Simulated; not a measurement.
# One elementary step

Start structure (CH$_{7}$BOS, singlet), relaxed at PBE0-D4/def2-TZVP:

```csv
atom,x (Å),y (Å),z (Å)
B1,-1.2170,-0.2590,-0.4079
O2,-0.5716,-0.5484,0.7390
C3,0.6253,-1.2926,0.7446
H4,-2.2324,0.3677,-0.3121
H5,-0.8363,-0.7191,-1.4516
H6,1.3918,1.9660,-0.7867
S7,0.1338,2.3526,-1.0485
H8,1.4443,-0.6568,1.0924
H9,0.5203,-2.1302,1.4374
H10,0.8632,-1.6732,-0.2532
H11,-0.1212,2.5930,0.2466
```

The step: CH₅BO ([BH2][O][CH3]) + H₂S → BH₃S ([BH2][SH]) + CH₄O ([CH3][OH]) (still joined by a long B–O bond); bonds formed: B1–S7, O2–H6; bonds broken: H6–S7; bonds weakened to dative contacts: B1–O2. Computed with an electronic-structure code (basis: def2-TZVPP and def2-QZVPP); correlated methods freeze the cores. Extrapolation: Hartree–Fock as exp(−7.88 √X), correlation as X^−2.97. Energies below are by CCSD(T) at an estimated basis limit (MP2 extrapolated from triple and quadruple zeta, plus CCSD(T) − MP2 in triple zeta).

What are the electronic barrier and the energy of the step, from the start structure to the end structure? (To be estimated.)

The calculation gives: Barrier 0.940 eV; step energy 0.149 eV (uphill); reverse barrier, their difference, 0.791 eV. Barrier and step energy count from the start structure, the reverse barrier from the end structure.

The saddle point: One imaginary mode of 1041i cm⁻¹.
```
 pair  start (Å)  saddle (Å)  end (Å)
B1–S7       3.01        2.06     1.87
O2–H6       3.54        1.38     0.97
B1–O2       1.35        1.51     1.66
H6–S7       1.34        1.52     2.50
```

Zero-point energy (harmonic, PBE0-D4): ZPE is 2.193 eV at the start and 2.181 eV at the saddle, so the barrier goes from 0.940 to 0.929 eV.

No T1 diagnostic of these runs exceeds 0.013.

Labels in which every atom is bracketed show which atoms are joined, not bond orders.

For scale, one of the runs: CCSD(T)/def2-TZVPP, 233 basis functions, launched by `dft run in.yaml --threads 4 --pin off --events-out ev --progress --plain --max-ram 9574MiB`. The run took 110 s on 4 CPU threads of an Arm Neoverse V1 (shared host), with 4.2 GiB of host memory at its peak.
